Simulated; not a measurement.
Input:

Input:
```yaml
crystal:
  periodic: [false, false, false]
  atoms:
    - {symbol: B, position_ang: [-0.00000000, -0.00000000, -0.83561304]}
    - {symbol: N, position_ang: [0.00000000, 0.00000000, 0.39812868]}
    - {symbol: H, position_ang: [0.00000000, 0.00000000, 1.39116444]}
basis:
  gaussian:
    orbitals: def2-TZVP
hamiltonian:
  xc: {name: wB97X-V}
magnetization: {spin_polarized: true, initial_magnetization: 1}
relax: {f_tol: 0.003, max_steps: 100}
```

Question: Predict the final energy.

Answer: -80.11559 Eh (wB97X-V/def2-TZVP). The basis has 68 functions.
